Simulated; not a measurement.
Nudged elastic band run: CH₉BOSi

Input:

```yaml
crystal:
  periodic: [false, false, false]
  atoms:
    - { symbol: B, position_ang: [-0.269835, -0.043955, 0.282414] }
    - { symbol: H, position_ang: [-0.7013, -0.06991, 1.42671] }
    - { symbol: H, position_ang: [0.775667, 0.57203, 0.1544] }
    - { symbol: C, position_ang: [-1.355396, 0.148789, -0.875389] }
    - { symbol: H, position_ang: [-2.251827, -0.494407, -0.782814] }
    - { symbol: H, position_ang: [-1.730207, 1.186528, -0.814396] }
    - { symbol: H, position_ang: [-0.947703, 0.019326, -1.893697] }
    - { symbol: O, position_ang: [0.312438, -1.672832, 0.092976] }
    - { symbol: Si, position_ang: [-0.752547, -3.015011, -0.07179] }
    - { symbol: H, position_ang: [0.085083, -4.207636, 0.228511] }
    - { symbol: H, position_ang: [-1.86559, -2.888065, 0.900644] }
    - { symbol: H, position_ang: [-1.230437, -3.032126, -1.471589] }
    - { symbol: H, position_ang: [1.102355, -1.784129, 0.640217] }
basis:
  gaussian: { orbitals: def2-SVP }
hamiltonian:
  xc: b3lyp
  dispersion: d4
neb:
  order_check: false
  images: 9
  f_tol: 0.05
  max_iterations: 60
  final_atoms:
    - { symbol: B, position_ang: [0.08195861, -0.43191059, -0.70764145] }
    - { symbol: H, position_ang: [-0.39747666, -0.32468184, 2.75671153] }
    - { symbol: H, position_ang: [1.06817295, 0.27566533, -0.71307219] }
    - { symbol: C, position_ang: [-1.32755568, 0.16904818, -1.06482193] }
    - { symbol: H, position_ang: [-2.16912794, -0.5423719, -1.04214378] }
    - { symbol: H, position_ang: [-1.5555395, 0.99716045, -0.36895361] }
    - { symbol: H, position_ang: [-1.29067539, 0.63321253, -2.06713813] }
    - { symbol: O, position_ang: [0.28743155, -1.7347881, -0.37887492] }
    - { symbol: Si, position_ang: [-0.68971686, -3.09741603, -0.25033274] }
    - { symbol: H, position_ang: [0.20722365, -4.24681994, 0.03327071] }
    - { symbol: H, position_ang: [-1.66253869, -2.92446174, 0.86499075] }
    - { symbol: H, position_ang: [-1.42447859, -3.33113955, -1.52592965] }
    - { symbol: H, position_ang: [0.04302356, -0.7228948, 2.28013242] }
  initial_path:
    images:
      - { positions_ang: [[-0.269835, -0.043955, 0.282414], [-0.7013, -0.06991, 1.42671], [0.775667, 0.57203, 0.1544], [-1.355396, 0.148789, -0.875389], [-2.251827, -0.494407, -0.782814], [-1.730207, 1.186528, -0.814396], [-0.947703, 0.019326, -1.893697], [0.312438, -1.672832, 0.092976], [-0.752547, -3.015011, -0.07179], [0.085083, -4.207636, 0.228511], [-1.86559, -2.888065, 0.900644], [-1.230437, -3.032126, -1.471589], [1.102355, -1.784129, 0.640217]] }
      - { positions_ang: [[-0.20794367, -0.03935105, 0.22173448], [-0.55701677, -0.05207209, 1.44504153], [0.83591551, 0.4429931, 0.00317471], [-1.35128469, 0.12053036, -0.86820713], [-2.18765642, -0.57475978, -0.74507699], [-1.7663368, 1.13238646, -0.76451266], [-0.98169255, 0.0199798, -1.90053391], [0.25914658, -1.66406947, 0.18648773], [-0.75417294, -2.99526494, -0.08878593], [0.08863472, -4.18481985, 0.15149088], [-1.88825384, -2.95186118, 0.83921706], [-1.2059429, -2.93942439, -1.48359646], [0.88730475, -1.59566498, 0.81976369]] }
      - { positions_ang: [[-0.14605234, -0.0347471, 0.16105496], [-0.41273353, -0.03423418, 1.46337306], [0.89616402, 0.3139562, -0.14805058], [-1.34717338, 0.09227172, -0.86102525], [-2.12348583, -0.65511255, -0.70733998], [-1.80246659, 1.07824492, -0.71462932], [-1.01568209, 0.0206336, -1.90737081], [0.20585516, -1.65530694, 0.27999945], [-0.75579888, -2.97551888, -0.10578187], [0.09218645, -4.1620037, 0.07447076], [-1.91091768, -3.01565736, 0.77779011], [-1.18144879, -2.84672277, -1.49560391], [0.6722545, -1.40720096, 0.99931038]] }
      - { positions_ang: [[-0.08416101, -0.03014315, 0.10037543], [-0.2684503, -0.01639627, 1.48170459], [0.95641253, 0.1849193, -0.29927587], [-1.34306206, 0.06401308, -0.85384338], [-2.05931525, -0.73546533, -0.66960297], [-1.83859639, 1.02410338, -0.66474598], [-1.04967164, 0.02128739, -1.91420772], [0.15256373, -1.6465444, 0.37351118], [-0.75742482, -2.95577281, -0.1227778], [0.09573817, -4.13918755, -0.00254935], [-1.93358152, -3.07945353, 0.71636317], [-1.15695469, -2.75402116, -1.50761137], [0.45720425, -1.21873695, 1.17885707]] }
      - { positions_ang: [[-0.02226968, -0.0255392, 0.03969591], [-0.12416706, 0.00144164, 1.50003612], [1.01666104, 0.0558824, -0.45050115], [-1.33895075, 0.03575444, -0.8466615], [-1.99514466, -0.8158181, -0.63186596], [-1.87472618, 0.96996184, -0.61486264], [-1.08366119, 0.02194119, -1.92104463], [0.09927231, -1.63778187, 0.4670229], [-0.75905076, -2.93602675, -0.13977374], [0.09928989, -4.1163714, -0.07956947], [-1.95624536, -3.14324971, 0.65493622], [-1.13246058, -2.66131955, -1.51961882], [0.242154, -1.03027293, 1.35840376]] }
      - { positions_ang: [[0.03962166, -0.02093525, -0.02098361], [0.02011617, 0.01927956, 1.51836765], [1.07690954, -0.0731545, -0.60172644], [-1.33483944, 0.0074958, -0.83947963], [-1.93097408, -0.89617088, -0.59412894], [-1.91085598, 0.9158203, -0.5649793], [-1.11765073, 0.02259499, -1.92788153], [0.04598089, -1.62901934, 0.56053463], [-0.7606767, -2.91628069, -0.15676967], [0.10284161, -4.09355525, -0.15658959], [-1.9789092, -3.20704589, 0.59350928], [-1.10796648, -2.56861794, -1.53162628], [0.02710375, -0.84180891, 1.53795045]] }
      - { positions_ang: [[0.04808905, -0.10313032, -0.15831518], [-0.0634024, -0.04951272, 1.76603643], [1.07516222, -0.00339053, -0.62399559], [-1.33338269, 0.03980627, -0.88454809], [-1.97860485, -0.82541108, -0.68373191], [-1.83979269, 0.93208833, -0.52577416], [-1.15225566, 0.1447185, -1.95573285], [0.09427102, -1.65017309, 0.37265272], [-0.74648473, -2.95250776, -0.17548229], [0.12371802, -4.12420819, -0.11861753], [-1.9156351, -3.15052906, 0.64780557], [-1.1712689, -2.72112226, -1.53048695], [0.03028771, -0.81802609, 1.68638684]] }
      - { positions_ang: [[0.05655644, -0.18532539, -0.29564675], [-0.14692096, -0.118305, 2.0137052], [1.07341491, 0.06637343, -0.64626474], [-1.33192594, 0.07211675, -0.92961655], [-2.02623562, -0.75465129, -0.77333488], [-1.76872939, 0.94835636, -0.48656903], [-1.18686059, 0.266842, -1.98358417], [0.14256115, -1.67132684, 0.18477081], [-0.73229277, -2.98873483, -0.1941949], [0.14459443, -4.15486112, -0.08064547], [-1.852361, -3.09401223, 0.70210187], [-1.23457132, -2.87362658, -1.52934763], [0.03347167, -0.79424327, 1.83482324]] }
      - { positions_ang: [[0.06502383, -0.26752045, -0.43297831], [-0.23043953, -0.18709728, 2.26137398], [1.07166759, 0.1361374, -0.66853389], [-1.33046919, 0.10442723, -0.97468501], [-2.0738664, -0.68389149, -0.86293785], [-1.69766609, 0.96462439, -0.44736389], [-1.22146552, 0.38896551, -2.01143549], [0.19085128, -1.6924806, -0.0031111], [-0.7181008, -3.02496189, -0.21290751], [0.16547084, -4.18551406, -0.04267341], [-1.7890869, -3.0374954, 0.75639816], [-1.29787375, -3.0261309, -1.5282083], [0.03665563, -0.77046044, 1.98325963]] }
      - { positions_ang: [[0.07349122, -0.34971552, -0.57030988], [-0.3139581, -0.25588956, 2.50904275], [1.06992027, 0.20590136, -0.69080304], [-1.32901243, 0.1367377, -1.01975347], [-2.12149717, -0.6131317, -0.95254082], [-1.6266028, 0.98089242, -0.40815875], [-1.25607045, 0.51108902, -2.03928681], [0.23914142, -1.71363435, -0.19099301], [-0.70390883, -3.06118896, -0.23162013], [0.18634725, -4.216167, -0.00470135], [-1.7258128, -2.98097857, 0.81069445], [-1.36117617, -3.17863523, -1.52706898], [0.0398396, -0.74667762, 2.13169603]] }
      - { positions_ang: [[0.08195861, -0.43191059, -0.70764145], [-0.39747666, -0.32468184, 2.75671153], [1.06817295, 0.27566533, -0.71307219], [-1.32755568, 0.16904818, -1.06482193], [-2.16912794, -0.5423719, -1.04214378], [-1.5555395, 0.99716045, -0.36895361], [-1.29067539, 0.63321253, -2.06713813], [0.28743155, -1.7347881, -0.37887492], [-0.68971686, -3.09741603, -0.25033274], [0.20722365, -4.24681994, 0.03327071], [-1.66253869, -2.92446174, 0.86499075], [-1.42447859, -3.33113955, -1.52592965], [0.04302356, -0.7228948, 2.28013242]] }
```

Run as:

```bash
$ dft run input.yaml --threads 2 --pin off --max-ram 3072MiB --backend cpu --events-out ev --progress --plain --runs-dir out
```

Output, in part (warnings, iteration lines, the closing report on the highest movable image, with atoms numbered from 0):

```
NEB end point (image 0): max|allowed force component| = 2.541e-2 eV/Å (the criterion of neb.relax_end_points is 1.000e-2)
NEB end point (image 10): max|allowed force component| = 2.392e-2 eV/Å (the criterion of neb.relax_end_points is 1.000e-2)
NEB iter   1: max|band force component| = 6.540e0 eV/Å  barrier→ = 2.5757 eV  barrier← = 3.5097 eV  Δτ_max = 0.2000 Å  (269 SCF iters)
NEB iter   2: max|band force component| = 3.311e0 eV/Å  barrier→ = 1.1923 eV  barrier← = 2.1264 eV  Δτ_max = 0.2000 Å  (246 SCF iters)
NEB iter   3: max|band force component| = 1.375e0 eV/Å  barrier→ = 1.1409 eV  barrier← = 2.0749 eV  Δτ_max = 0.1995 Å  (244 SCF iters)
NEB iter   4: max|band force component| = 2.435e0 eV/Å  barrier→ = 0.8354 eV  barrier← = 1.7694 eV  Δτ_max = 0.1034 Å  (241 SCF iters)
NEB iter   5: max|band force component| = 1.304e0 eV/Å  barrier→ = 0.5381 eV  barrier← = 1.4721 eV  Δτ_max = 0.1008 Å  (242 SCF iters)
NEB iter   6: max|band force component| = 1.474e0 eV/Å  barrier→ = 0.4214 eV  barrier← = 1.3554 eV  Δτ_max = 0.0503 Å  (243 SCF iters)
NEB iter   7: max|band force component| = 1.991e0 eV/Å  barrier→ = 0.4167 eV  barrier← = 1.3508 eV  CI = image 5  Δτ_max = 0.1017 Å  (243 SCF iters)
NEB iter   8: max|band force component| = 1.378e0 eV/Å  barrier→ = 0.6932 eV  barrier← = 1.6272 eV  CI = image 5  Δτ_max = 0.1989 Å  (243 SCF iters)
NEB iter   9: max|band force component| = 9.055e-1 eV/Å  barrier→ = 0.9069 eV  barrier← = 1.8409 eV  CI = image 5  Δτ_max = 0.1980 Å  (240 SCF iters)
NEB iter  10: max|band force component| = 4.998e-1 eV/Å  barrier→ = 0.8469 eV  barrier← = 1.7809 eV  CI = image 5  Δτ_max = 0.1061 Å  (232 SCF iters)
NEB iter  11: max|band force component| = 3.217e-1 eV/Å  barrier→ = 0.8360 eV  barrier← = 1.7700 eV  CI = image 5  Δτ_max = 0.0925 Å  (245 SCF iters)
NEB iter  12: max|band force component| = 1.931e-1 eV/Å  barrier→ = 0.8242 eV  barrier← = 1.7583 eV  CI = image 5  Δτ_max = 0.0288 Å  (244 SCF iters)
NEB iter  13: max|band force component| = 7.205e-2 eV/Å  barrier→ = 0.8234 eV  barrier← = 1.7574 eV  CI = image 5  Δτ_max = 0.0314 Å  (224 SCF iters)
NEB iter  14: max|band force component| = 5.830e-2 eV/Å  barrier→ = 0.8222 eV  barrier← = 1.7562 eV  CI = image 5  Δτ_max = 0.0718 Å  (213 SCF iters)
NEB iter  15: max|band force component| = 7.897e-2 eV/Å  barrier→ = 0.8204 eV  barrier← = 1.7545 eV  CI = image 5  Δτ_max = 0.0359 Å  (233 SCF iters)
NEB iter  16: max|band force component| = 4.204e-2 eV/Å  barrier→ = 0.8194 eV  barrier← = 1.7534 eV  CI = image 5  Δτ_max = 0.0359 Å  (224 SCF iters)
NEB iter  17: max|band force component| = 5.684e-2 eV/Å  barrier→ = 0.8185 eV  barrier← = 1.7526 eV  CI = image 5  Δτ_max = 0.0719 Å  (28 SCF iters)
NEB iter  18: max|band force component| = 1.309e-1 eV/Å  barrier→ = 0.8175 eV  barrier← = 1.7516 eV  CI = image 5  Δτ_max = 0.0359 Å  (238 SCF iters)
NEB iter  19: max|band force component| = 2.830e-1 eV/Å  barrier→ = 0.8173 eV  barrier← = 1.7513 eV  CI = image 5  Δτ_max = 0.0180 Å  (231 SCF iters)
NEB iter  20: max|band force component| = 5.969e-2 eV/Å  barrier→ = 0.8172 eV  barrier← = 1.7512 eV  CI = image 5  Δτ_max = 0.0359 Å  (207 SCF iters)
NEB iter  21: max|band force component| = 3.078e-2 eV/Å  barrier→ = 0.8171 eV  barrier← = 1.7511 eV  CI = image 5  Δτ_max = 0.0000 Å  (441 SCF iters)
Total energy: -11780.16409919 eV, -432.9130457633 hartree
Atom 0 at    -0.020012    -0.198117     0.001297 Å, force     0.002807    -0.006196     0.003277 eV/Å
Atom 1 at    -0.091835     0.023492     1.341607 Å, force     0.001925    -0.000753    -0.001151 eV/Å
Atom 2 at     1.006142     0.328227    -0.357937 Å, force     0.000087     0.000277    -0.000611 eV/Å
Atom 3 at    -1.399143     0.164382    -0.689320 Å, force     0.000023     0.002821     0.003432 eV/Å
Atom 4 at    -2.276632    -0.330837    -0.240586 Å, force     0.000407    -0.000278     0.000120 eV/Å
Atom 5 at    -1.576907     1.252405    -0.649778 Å, force    -0.000529    -0.000122    -0.001163 eV/Å
Atom 6 at    -1.369515    -0.107034    -1.759687 Å, force     0.000499    -0.000597    -0.000553 eV/Å
Atom 7 at     0.231833    -1.767747     0.257609 Å, force    -0.021523     0.000271    -0.002941 eV/Å
Atom 8 at    -0.662787    -3.114008    -0.222402 Å, force     0.009737    -0.001836     0.008701 eV/Å
Atom 9 at     0.090674    -4.317908     0.216415 Å, force     0.002970    -0.000688    -0.003081 eV/Å
Atom 10 at    -2.008324    -3.111905     0.421020 Å, force    -0.002742     0.002321    -0.005390 eV/Å
Atom 11 at    -0.808518    -3.101714    -1.702710 Å, force     0.000354    -0.000036     0.000852 eV/Å
Atom 12 at     0.055726    -1.000635     1.200669 Å, force     0.005985     0.004816    -0.001491 eV/Å
Dipole moment:    -0.201937    -0.215773     0.122318 e Å
```

It converged. The band force fell under the threshold earlier too, but the program's further tests of the path sent the band on. A vibrational analysis at the climbing image gives one clearly imaginary mode, 1352i cm⁻¹: a first-order saddle point. The orbitals stay closed-shell, which can raise the energy where a bond breaks towards radicals; this wasn't checked here.

Final band (atoms are numbered from 1 in the order of the input):

| image | path coordinate (Å) | energy (kJ/mol) | B1–H2 (Å) | O8–H13 (Å) | H2–H13 (Å) |
| --- | --- | --- | --- | --- | --- |
| 0 | 0.00 | 0.0 | 1.22 | 0.97 | 2.61 |
| 1 | 0.68 | 0.9 | 1.22 | 0.97 | 2.53 |
| 2 | 1.35 | 2.2 | 1.22 | 0.97 | 2.46 |
| 3 | 2.03 | 2.5 | 1.22 | 0.97 | 2.32 |
| 4 | 2.71 | 13.8 | 1.23 | 0.97 | 1.81 |
| 5 | 3.39 | 78.8 | 1.36 | 1.23 | 1.04 |
| 6 | 4.06 | -30.2 | 1.87 | 1.88 | 0.77 |
| 7 | 4.74 | -78.8 | 2.44 | 2.44 | 0.76 |
| 8 | 5.41 | -88.2 | 2.97 | 2.86 | 0.76 |
| 9 | 6.09 | -89.7 | 3.24 | 2.98 | 0.76 |
| 10 | 6.76 | -90.1 | 3.50 | 2.86 | 0.76 |

The run took 7.1 min on 2 threads of Arm Neoverse V2, on a shared host, peak memory 0.22 GiB.
